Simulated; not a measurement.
Cost and result up the ladder for cis-NiCl2(CO)2 (NiC₂Cl₂O₂) (7 atoms). Total charge 0; singlet. Geometry: PBE0-D4/def2-SVP.

```xyz
7

C    -1.2627    0.7314   -0.5601
C     0.3624   -0.2969    1.4913
Cl    2.1627   -1.1862   -0.0615
Cl    0.2682    0.0129   -2.4527
Ni    0.2851   -0.1376   -0.2948
O    -2.2358    1.2785   -0.7373
O     0.4200   -0.4020    2.6152
```

The program on 4 threads of Arm Neoverse V2 on a shared host. Times are rough, and most runs start from the orbitals of an earlier one. No level here is sound enough to serve as a yardstick. Binding counts from free atoms at the same level (C triplet, Cl doublet, Ni triplet, O triplet; other spins of the atoms weren't run), without zero-point energy or a counterpoise term.

HSE06 is defined as in plane-wave codes, on full-range PBE exchange. No other spin state of charge 0 was run. Another isomer (singlet) lies 0.22 eV lower at PBE0-D4/def2-TZVP; other spin states weren't run for this one.

Run but left out: MP2/def2-TZVP, CCSD(T)/def2-SVP (restricted singlet, unstable towards broken spin symmetry).

| level | functions | wall time |
| --- | --- | --- |
| PBE-D4/def2-SVP | 123 | 1.2 s |
| LDA (SPW92)/def2-TZVP | 243 | 1.6 s |
| PBE0-D4/def2-SVP | 123 | 2 s |
| PBE-D4/def2-TZVP (with forces) | 243 | 3.5 s |
| HSE06-D4/def2-TZVP | 243 | 5.5 s |
| PBE0-D4/def2-TZVP | 243 | 6.5 s |
| r2SCAN-D4/def2-TZVP | 243 | 6.5 s |
| ωB97X-V/def2-TZVP | 243 | 12 s |

(1) Estimate what each level gives for the binding energy per atom (eV).

## Answers

(1) 
```tsv
level	binding energy per atom (eV)	remarks
PBE-D4/def2-SVP	4.98	restricted SCF unstable in HF
LDA (SPW92)/def2-TZVP	5.54	restricted SCF unstable in HF
PBE0-D4/def2-SVP	4.52	restricted SCF unstable in HF
PBE-D4/def2-TZVP (with forces)	4.82	restricted SCF unstable in HF
HSE06-D4/def2-TZVP	4.43	restricted SCF unstable in HF
PBE0-D4/def2-TZVP	4.43	restricted SCF unstable in HF
r2SCAN-D4/def2-TZVP	4.61	restricted SCF unstable in HF
ωB97X-V/def2-TZVP	4.41	restricted SCF unstable in HF
```
